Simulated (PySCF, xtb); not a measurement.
Zr(Me)4 (C4H12Zr), SMILES [CH3][Zr]([CH3])([CH3])[CH3], multiplicity 1.

GFN2-xTB run with xtb at its own geometry gives an orbital gap of 2.14 eV and a dipole moment of 0.01 D.

Geometry: PBE0-D3(BJ)/def2-SVP. The spin state was assumed, not searched. The def2 effective core potentials stand for the cores of Zr; spin–orbit coupling is left out.

**Question.** What does PySCF with ωB97X/def2-TZVP give? (An estimate is asked for; the answer gives what the named calculation found.)

**Answer.** gap 11.36 eV (levels -9.86 and 1.50 eV), dipole 0.00 D.
